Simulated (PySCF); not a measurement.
# Predicted spectroscopic data

[PySCF 2.14: σ from GIAO-PBE0/pcSseg-1; geometry from GFN2-xTB; equivalent nuclei averaged; no relativistic terms; no solvent; single conformer]

Referencing at the same level of theory: ¹H and ¹³C against TMS. Splittings of carbon signals by F and P are missing where no couplings were computed. Where no couplings were computed, multiplicities follow the n + 1 count of equivalent neighbours, and m marks all less simple cases (inequivalent or close neighbours, rings, F or P nearby). Shifts are as computed. Against solution values, carbons near 30 ppm lie about +3 ppm off and those near 130 ppm about +5 ppm. Of 1309 compounds with measured shifts, 239 miss one by over three times the rms of a fit or turn the order of signals round; such compounds aren't used in these exercises. OH and NH positions are gas-phase values without hydrogen bonding to other molecules.

Compound 1 (C4H9NO2Si2). ¹H NMR (600 MHz, computed): δ 8.18 (s, 1H), 5.13 (s, 3H), 4.02 (t, 3H), 2.46 (q, 2H). ¹³C{¹H} NMR (computed): δ 159.1, 147.1, 146.3, 7.5. Structure: SMILES [SiH3]Cc1nocc1O[SiH3].

Compound 2 (C5H5FSi). ¹H NMR (600 MHz, computed): δ 5.03 (m, 1H), 2.13 (s, 3H), 1.96 (d, 1H). ¹³C{¹H} NMR (computed): δ 113.2 (C), 101.6 (CH), 87.8 (C), 83.5 (C), 5.8 (CH3). Structure: `C#C[Si@H](F)C#CC`.

Compound 3 (C7H7F3). ¹H NMR (600 MHz, computed): δ 6.92 (m, 1H), 6.74 (m, 1H), 6.73 (m, 1H), 6.45 (m, 1H), 1.65 (m, 3H). ¹³C{¹H} NMR (computed): δ 154.6 (C), 153.2 (CH), 139.1 (CH), 137.6 (CH), 117.4 (CH), 105.3 (C), 23.4 (CH3). Structure: `C1=CC=C(C(F)F)[C@]1(C)F`.

Compound 4 (C4H9NO2Si2). ¹H NMR (600 MHz, computed): δ 12.52 (s, 1H), 8.60 (m, 1H), 8.59 (m, 1H), 6.48 (m, 1H), 6.12 (m, 1H), 5.93 (m, 1H), 5.35 (d, 1H), 4.96 (d, 1H), 2.24 (br s, 1H). ¹³C{¹H} NMR (computed): δ 254.9 (CH), 173.5 (CH2), 143.0 (CH), 142.2 (CH2). Structure: SMILES C=C[Si@@](O)(C=O)[SiH2]N=C.

Time and hardware: 4 timed runs behind this (PBE0/pcSseg-1 NMR shielding; inputs of 12 to 18 atoms) took 28 to 79 s of wall time each, on one thread of Arm Neoverse N1 or Arm Neoverse V2. The hosts were shared with other jobs.
